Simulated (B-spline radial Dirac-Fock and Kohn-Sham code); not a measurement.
## X-ray scattering factor of Sg⁹⁰⁺

System: Sg⁹⁰⁺ in the configuration [Ne] 3s2 3p4 (predicted ground configuration).

Input of the calculation (task.json; shells as n, l, electrons):

```json
{"items": [{
  "Z": 106,
  "q": 90,
  "cfg": [[1, 0, 2], [2, 0, 2], [2, 1, 6], [3, 0, 2], [3, 1, 4]],
  "A": 269,
  "rrms": 5.9666,
  "do": ["scatter"],
  "s": [0.0, 0.05, 0.1, 0.15, 0.2, 0.25, 0.3, 0.35, 0.4, 0.45, 0.5, 0.6, 0.7, 0.8, 0.9, 1.0, 1.1, 1.2, 1.4, 1.6, 1.8, 2.0, 2.5, 3.0, 3.5, 4.0, 5.0, 6.0],
  "pz": [0, 0.1, 0.2, 0.3, 0.4, 0.5, 0.6, 0.8, 1.0, 1.2, 1.4, 1.6, 1.8, 2.0, 2.5, 3.0, 4.0, 5.0, 7.0, 10.0, 15.0, 20.0, 30.0, 40.0, 60.0, 100.0],
  "hv_scatter": [1000, 5000, 10000, 17479.3, 20000, 50000, 200000, 500000]
}]}
```

Launch: `python xray_run.py task.json out`

The computed values come from an atomic code on a B-spline grid: configuration-average Dirac-Fock orbitals. f₀ is the Fourier transform of the spherical electron density, S the Waller-Hartree incoherent function, and s = sin θ/λ.

| s (Å⁻¹) | f₀ | S |
| --- | --- | --- |
| 0 | 16.000 | 0.000 |
| 0.05 | 15.998 | 0.002 |
| 0.1 | 15.992 | 0.010 |
| 0.15 | 15.982 | 0.022 |
| 0.2 | 15.968 | 0.040 |
| 0.25 | 15.950 | 0.062 |
| 0.3 | 15.927 | 0.089 |
| 0.35 | 15.901 | 0.120 |
| 0.4 | 15.871 | 0.157 |
| 0.45 | 15.837 | 0.198 |
| 0.5 | 15.800 | 0.243 |
| 0.6 | 15.713 | 0.347 |
| 0.7 | 15.612 | 0.468 |
| 0.8 | 15.496 | 0.605 |
| 0.9 | 15.367 | 0.756 |
| 1 | 15.225 | 0.921 |
| 1.1 | 15.071 | 1.098 |
| 1.2 | 14.905 | 1.286 |
| 1.4 | 14.543 | 1.689 |
| 1.6 | 14.145 | 2.120 |
| 1.8 | 13.719 | 2.568 |
| 2 | 13.271 | 3.025 |
| 2.5 | 12.102 | 4.155 |
| 3 | 10.943 | 5.205 |
| 3.5 | 9.866 | 6.136 |
| 4 | 8.915 | 6.946 |
| 5 | 7.436 | 8.251 |
| 6 | 6.422 | 9.261 |

f₀ starts at the number of electrons, 16, and has fallen to half at s ≈ 4.62 Å⁻¹. The sum of ⟨r²⟩ over the electrons is 0.1099 bohr².
